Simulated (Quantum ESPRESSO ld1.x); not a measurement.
The run below uses ld1.x (Quantum ESPRESSO 7.5).

```
 &input
    atom='Fm',
    iswitch=1,
    rel=2,
    dft='PBESOL',
    config='[Kr] 4d10 4f14 5s2 5p3',
    rel_dist='average',
    verbosity='high',
    lsmall=.true.,
    prefix='ld1',
    max_out_wfc=37,
    file_charge='ld1.rho',
 /
```

Command: `OMP_NUM_THREADS=1 ld1.x < ld1.in > ld1.out`

It prints (banner and zero overlaps left out):

```
     Program LD1 v.7.5 starts

     --------------------------- All-electron run ----------------------------

     dirac relativistic calculation

     atomic number is100.00
     dft =PBESOL   lsd =0 sic =0 latt =0  beta=0.20 tr2=1.0E-14
     Exchange-correlation= PBESOL
                           (   1   4  10   8   0   0   0)
     mesh =2153 r(mesh) = 100.56757 a.u. xmin = -8.00 dx = 0.00800
     1 Ry =  13.60569312 eV, c = 137.03599908

     n l j   nl                  e(Ry)          e(Ha)          e(eV)
     Spin orbit split results
     1 0 0.5 1S 1( 2.00)  -10559.335678149   -5279.667839074-143667.0808196
     2 0 0.5 2S 1( 2.00)   -2104.423666254   -1052.211833127 -28632.1426038
     2 1 0.5 2P 1( 2.00)   -2036.333479432   -1018.166739716 -27705.7284172
     2 1 1.5 2P 1( 4.00)   -1605.876096484    -802.938048242 -21849.0573623
     3 0 0.5 3S 1( 2.00)    -604.736610160    -302.368305080  -8227.8607381
     3 1 0.5 3P 1( 2.00)    -574.099106737    -287.049553368  -7811.0162684
     3 1 1.5 3P 1( 4.00)    -472.385561933    -236.192780966  -6427.1329914
     4 0 0.5 4S 1( 2.00)    -218.112520113    -109.056260056  -2967.5720149
     4 1 0.5 4P 1( 2.00)    -204.004697123    -102.002348561  -2775.6253047
     4 1 1.5 4P 1( 4.00)    -175.768152449     -87.884076225  -2391.4475430
     3 2 1.5 3D 1( 4.00)    -426.133444565    -213.066722282  -5797.8408762
     3 2 2.5 3D 1( 6.00)    -406.580269454    -203.290134727  -5531.8063761
     4 2 1.5 4D 1( 4.00)    -154.039121273     -77.019560636  -2095.8090130
     4 2 2.5 4D 1( 6.00)    -148.952849358     -74.476424679  -2026.6067582
     4 3 2.5 4F 1( 6.00)    -120.461779702     -60.230889851  -1638.9660077
     4 3 3.5 4F 1( 8.00)    -119.007655510     -59.503827755  -1619.1816402
     5 0 0.5 5S 1( 2.00)    -104.277304329     -52.138652164  -1418.7650024
     5 1 0.5 5P 1( 1.00)     -98.064716212     -49.032358106  -1334.2384350
     5 1 1.5 5P 1( 2.00)     -88.802314972     -44.401157486  -1208.2170461
     Averaged results
     1 0     1S 1( 2.00)  -10559.335678149   -5279.667839074-143667.0808196
     2 0     2S 1( 2.00)   -2104.423666254   -1052.211833127 -28632.1426038
     2 1     2P 1( 6.00)   -1749.361890800    -874.680945400 -23801.2810473
     3 0     3S 1( 2.00)    -604.736610160    -302.368305080  -8227.8607381
     3 1     3P 1( 6.00)    -506.290076868    -253.145038434  -6888.4274171
     4 0     4S 1( 2.00)    -218.112520113    -109.056260056  -2967.5720149
     4 1     4P 1( 6.00)    -185.180334007     -92.590167004  -2519.5067969
     3 2     3D 1(10.00)    -414.401539498    -207.200769749  -5638.2201761
     4 2     4D 1(10.00)    -150.987358124     -75.493679062  -2054.2876601
     4 3     4F 1(14.00)    -119.630851592     -59.815425796  -1627.6606548
     5 0     5S 1( 2.00)    -104.277304329     -52.138652164  -1418.7650024
     5 1     5P 1( 3.00)     -91.889782052     -45.944891026  -1250.2241757

     final scf error:  1.8E-15 reached in  26 iterations

     Etot =  -68674.146481 Ry,  -34337.073241 Ha, -934359.362504 eV

     Ekin =   89370.666453 Ry,   44685.333226 Ha, 1215949.861954 eV
     Encl = -176594.617962 Ry,  -88297.308981 Ha,-2402692.179159 eV
     Eh   =   19564.353370 Ry,    9782.176685 Ha,  266186.588101 eV
     Exc  =   -1014.548342 Ry,    -507.274171 Ha,  -13803.633400 eV

     normalization and overlap integrals

     s(1S/1S) =  1.000000  <r> =   0.0120  <r2> =    0.0002  r(max) =   0.0069
     LC norm =  0.84395940 + SC norm =  0.15604060 =  1.00000000
     s(2S/2S) =  1.000000  <r> =   0.0494  <r2> =    0.0030  r(max) =   0.0422
     LC norm =  0.96258097 + SC norm =  0.03741903 =  1.00000000
     s(2P/2P) =  1.000000  <r> =   0.0395  <r2> =    0.0020  r(max) =   0.0302
     LC norm =  0.96246556 + SC norm =  0.03753444 =  1.00000000
     s(2P/2P) =  1.000000  <r> =   0.0509  <r2> =    0.0032  r(max) =   0.0396
     LC norm =  0.96949838 + SC norm =  0.03050162 =  1.00000000
     s(3S/3S) =  1.000000  <r> =   0.1290  <r2> =    0.0192  r(max) =   0.1204
     LC norm =  0.98698098 + SC norm =  0.01301902 =  1.00000000
     s(3P/3P) =  1.000000  <r> =   0.1206  <r2> =    0.0171  r(max) =   0.1111
     LC norm =  0.98702994 + SC norm =  0.01297006 =  1.00000000
     s(3P/3P) =  1.000000  <r> =   0.1409  <r2> =    0.0231  r(max) =   0.1304
     LC norm =  0.98910851 + SC norm =  0.01089149 =  1.00000000
     s(4S/4S) =  1.000000  <r> =   0.2765  <r2> =    0.0865  r(max) =   0.2658
     LC norm =  0.99504007 + SC norm =  0.00495993 =  1.00000000
     s(4P/4P) =  1.000000  <r> =   0.2733  <r2> =    0.0852  r(max) =   0.2615
     LC norm =  0.99514453 + SC norm =  0.00485547 =  1.00000000
     s(4P/4P) =  1.000000  <r> =   0.3106  <r2> =    0.1095  r(max) =   0.2973
     LC norm =  0.99592744 + SC norm =  0.00407256 =  1.00000000
     s(3D/3D) =  1.000000  <r> =   0.1208  <r2> =    0.0171  r(max) =   0.1001
     LC norm =  0.98921071 + SC norm =  0.01078929 =  1.00000000
     s(3D/3D) =  1.000000  <r> =   0.1266  <r2> =    0.0187  r(max) =   0.1051
     LC norm =  0.98969734 + SC norm =  0.01030266 =  1.00000000
     s(4D/4D) =  1.000000  <r> =   0.3028  <r2> =    0.1054  r(max) =   0.2833
     LC norm =  0.99613181 + SC norm =  0.00386819 =  1.00000000
     s(4D/4D) =  1.000000  <r> =   0.3131  <r2> =    0.1125  r(max) =   0.2925
     LC norm =  0.99630829 + SC norm =  0.00369171 =  1.00000000
     s(4F/4F) =  1.000000  <r> =   0.2924  <r2> =    0.0986  r(max) =   0.2434
     LC norm =  0.99663131 + SC norm =  0.00336869 =  1.00000000
     s(4F/4F) =  1.000000  <r> =   0.2972  <r2> =    0.1016  r(max) =   0.2473
     LC norm =  0.99670364 + SC norm =  0.00329636 =  1.00000000
     s(5S/5S) =  1.000000  <r> =   0.5273  <r2> =    0.3101  r(max) =   0.5246
     LC norm =  0.99796490 + SC norm =  0.00203510 =  1.00000000
     s(5P/5P) =  1.000000  <r> =   0.5354  <r2> =    0.3209  r(max) =   0.5288
     LC norm =  0.99804124 + SC norm =  0.00195876 =  1.00000000
     s(5P/5P) =  1.000000  <r> =   0.5899  <r2> =    0.3890  r(max) =   0.5867
     LC norm =  0.99826985 + SC norm =  0.00173015 =  1.00000000

     LC charge = 64.08587182 + SC charge =  0.91412818 = 65.00000000

     ------------------------ End of All-electron run ------------------------
```

Run on one thread of a shared host, so times are rough (Intel(R) Xeon(R) Processor @ 2.60GHz): 0.67 s of CPU time, 0.68 s wall, 26 iterations on 2153 mesh points.
